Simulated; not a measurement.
A set of 12 reactions (redistribution), with CCSD(T)/CBS values in kJ/mol:

```
                                                                                                             reaction     ΔE
                                         `[NH2][GeH2][CH]=O` + `O[SiH2]S[SiH3]` → `O=[CH][GeH3]` + `N[SiH](O)S[SiH3]`  -66.2
                                                        `F[SiH](Cl)S[SiH2]Cl` + `BCS` → `S[SiH2]Cl` + `BCS[SiH](F)Cl`  -28.2
                                              `[ZnH][O][SiH2]Br` + `OC(F)[SiH3]` → `OC(F)[SiH2]Br` + `[SiH3][O][ZnH]`   24.4
                                  `O[SiH2][Si](O)(F)F` + `[CH3][Zn][CH2]S` → `O[SiH2][SiH](O)F` + `[CH3][Zn][CH](F)S`  252.7
                                                          `NBOCF` + `CO[SiH](O)[SiH3]` → `FCOB[SiH3]` + `CO[SiH](N)O`   66.3
                             `C=[CH][GeH2][SiH3]` + `O[Si](O)(O)[O][GaH2]` → `[SiH3][GeH2][GaH2]` + `C=CO[Si](O)(O)O`  110.2
                                            `[AlH2][SiH2][SiH2]Cl` + `O=CB(F)F` → `O=C[SiH2][SiH2][AlH2]` + `FB(F)Cl`   41.2
                                          `C[CH2][GaH][SeH]` + `CO[SiH2][SnH3]` → `C[O][GaH][SeH]` + `CC[SiH2][SnH3]`   19.0
                                    `B[O][AlH][BH2]` + `[CH3][Zn][S][SiH3]` → `[BH2][Zn][S][SiH3]` + `B[O][AlH][CH3]`  -32.2
`FC(F)(F)C[O][Ti]([F])([F])[F]` + `C[O][SnH]([CH3])[NH2]` → `[NH2][Ti]([F])([F])[F]` + `C[O][SnH]([CH3])[O]CC(F)(F)F`   20.3
                            `[AlH2][SiH2][SiH2]Cl` + `N/C(F)=C/[SiH3]` → `F/[C]([AlH2])=C\[SiH3]` + `N[SiH2][SiH2]Cl`  -35.7
                                                     `FB(F)S` + `O[Si@@H](F)[C@@H]1CO1` → `FB(F)C1CO1` + `O[SiH](F)S`  -12.0
```

Calculated with an electronic-structure code (gas phase, PBE0-D4/def2-TZVP geometries, no zero-point term in ΔE). CBS: MP2 limit from def2 TZ/QZ plus the TZ coupled-cluster correction, frozen cores. This one scheme is used for every species. Double bonds are as drawn, so ΔE can hold a change between cis and trans. DFT in def2-TZVPP. B3LYP here is the variant with VWN-RPA as its local correlation; programs differ in this. Elements past krypton have def2 core potentials. For Br, Ga, Ge, Se, Sn, Ti outer-core shells are correlated without core-valence functions, which leaves a few kJ/mol of doubt a bond. Scalar relativity is left out up to krypton. One conformer a species, not always the lowest. Close contacts that the SMILES don't draw, and that count in the energies: S···B 2.11 Å in `BCS[SiH](F)Cl`; Ga···O 2.20 Å in `O[Si](O)(O)[O][GaH2]`; Cl···Al 2.53 Å in `[AlH2][SiH2][SiH2]Cl`.

Task: Give the mean, mean absolute and largest difference (level minus CCSD(T)/CBS, kJ/mol) for: PBE-D4, PBE0-D4, B3LYP-D4, ωB97M-V, PBE, PBE0, B3LYP, HF/def2-TZVPP, MP2/def2-TZVPP, SCS-MP2/def2-TZVPP, CCSD/def2-TZVPP, CCSD(T)/def2-TZVPP, HF/def2-QZVPP, MP2/def2-QZVPP. (An estimate is asked.)

Result: The calculation gave: 
| level | mean | mean absolute | largest |
| --- | --- | --- | --- |
| PBE-D4 | -2.4 | 12.1 | 35.1 |
| PBE0-D4 | -0.5 | 8.6 | 32.6 |
| B3LYP-D4 | -2.3 | 6.1 | -22.2 |
| ωB97M-V | -1.1 | 3.6 | -9.2 |
| PBE | -2.5 | 12.8 | 33.2 |
| PBE0 | -0.5 | 9.2 | 31.0 |
| B3LYP | -2.6 | 7.3 | -22.7 |
| HF/def2-TZVPP | 0.8 | 9.7 | 40.1 |
| MP2/def2-TZVPP | 1.9 | 4.3 | 12.5 |
| SCS-MP2/def2-TZVPP | 1.4 | 4.2 | 11.4 |
| CCSD/def2-TZVPP | 1.0 | 2.5 | 6.2 |
| CCSD(T)/def2-TZVPP | 0.9 | 3.0 | 6.0 |
| HF/def2-QZVPP | 0.5 | 10.1 | 40.6 |
| MP2/def2-QZVPP | 1.3 | 3.3 | 11.0 |

The largest T1 diagnostic in the set is 0.024, for `[NH2][Ti]([F])([F])[F]` (customary mark 0.02).

CCSD(T)/CBS is a level of theory with its own doubt, and the functionals carry their triple-zeta basis error, so these figures describe this set and don't rank the functionals.

Wall times of runs on species here (4 to 19 atoms): PBE-D4/def2-TZVPP single point (47 runs), 0.85 to 8.5 s each on 2 to 6 threads, plus one NVIDIA H100 GPU for 7 of the runs; CCSD(T)/def2-QZVPP single point, 3.7 s on one NVIDIA H100 GPU, with 2 threads; B97M-V/def2-TZVPP single point (29 runs), 2.4 to 18 s each on 2 to 6 threads, plus one NVIDIA H100 GPU for 3 of the runs; wB97M-V/def2-TZVPP single point (47 runs), 3 to 23 s each on 2 to 6 threads, plus one NVIDIA H100 GPU for 7 of the runs; PBE0-D4/def2-TZVP relaxation (47 runs), 7.5 s to 2.9 min each on 2 to 6 threads, plus one NVIDIA H100 GPU for 8 of the runs; PBE0-D4/def2-TZVP vibrational analysis (28 runs), 17 s to 4.2 min each on 2 to 4 threads, plus one NVIDIA H100 GPU for 3 of the runs. They ran on various AMD EPYC, Arm Neoverse and Intel Xeon processors (where recorded). Some hosts and some GPUs were shared, so the times are rough. The program was a development build.
